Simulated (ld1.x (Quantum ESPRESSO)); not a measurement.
**Pseudopotential generation for Li (Z = 3): PAW, BLYP, scalar-relativistic.**

Input for ld1.x (Quantum ESPRESSO) 7.5:

```
&input
   title='Li', zed=3., rel=1, dft='BLYP', iswitch=3,
   config='[He] 2s0.75 2p0.25',
   nld=2, rlderiv=5.20, eminld=-2.0, emaxld=5.0, deld=0.02
 /
 &inputp
   pseudotype=3, lpaw=.true., tm=.true., lloc=-1, rcloc=3.15,
   nlcc=.true.,
   which_augfun='BESSEL', rmatch_augfun=2.70,
   file_pseudopw='Li.UPF', file_wfcaegen='ae.wfc', file_wfcncgen='nc.wfc', file_beta='beta', file_chi='chi', file_wfcusgen='us.wfc'
 /
4
2S  1  0   0.75   0.00  2.85  3.65  0.0
2S  1  0   0.00   2.35  2.85  3.65  0.0
2P  2  1   0.25   0.00  4.00  4.80  0.0
2P  2  1   0.00   0.45  4.00  4.80  0.0
 &test
   configts(1)='2s0.75 2p0.25'
 /
```

Command:

```bash
ld1.x < Li.in > Li.out
```

Resulting log (shortened: banner, matrices, multipoles, cross overlaps and the repeated all-electron block are left out):

```
[... start of the log left out ...]

     normalization and overlap integrals

     s(1S/1S) =  1.000000  <r> =   0.5817  <r2> =    0.4658  r(max) =   0.3593
     s(2S/2S) =  1.000000  <r> =   3.8561  <r2> =   17.8642  r(max) =   3.0083
     s(2P/2P) =  1.000000  <r> =   5.0757  <r2> =   32.3907  r(max) =   3.7674

     ------------------------ End of All-electron run ------------------------

     --------------------- Generating PAW atomic setup --------------------

      Generating local potential from pseudized AE potential:
      Matching radius rcloc =   3.1500

      Local pseudo, rcloc= 3.163 Estimated cut-off energy=     2.32 Ry

      Computing core charge for nlcc:

       r > 1.49 : true rho core
       r < 1.49 : rho core = a sin(br)/r    a=   0.25  b=   1.81

      Integrated core pseudo-charge :   0.27
      Wfc-us  2S rcutus= 3.674  Estimated cut-off energy=     9.28 Ry
      Wfc-us  2S rcutus= 3.674  Estimated cut-off energy=     4.38 Ry
      Wfc-us  2P rcutus= 4.837  Estimated cut-off energy=     3.28 Ry
      Wfc-us  2P rcutus= 4.837  Estimated cut-off energy=     6.85 Ry

     Required augmentation: BESSEL   radius:    2.700000
     Suggested rho cutoff for augmentation:   7.35 Ry

 %%%%%%%%%%%%%%%%%%%%%%%%%%%%%%%%%%%%%%%%%%%%%%%%%%%%%%%%%%%%%%%%%%%%%%%%%%%%%%
     Error in routine new_paw_hamiltonian (1):
     negative rho
 %%%%%%%%%%%%%%%%%%%%%%%%%%%%%%%%%%%%%%%%%%%%%%%%%%%%%%%%%%%%%%%%%%%%%%%%%%%%%%

     stopping ...
```

The run stopped because the spherical valence density built from the smooth waves and the augmentation charge turned negative at some radius.

The run took about 0.11 s on one core of a shared server CPU.
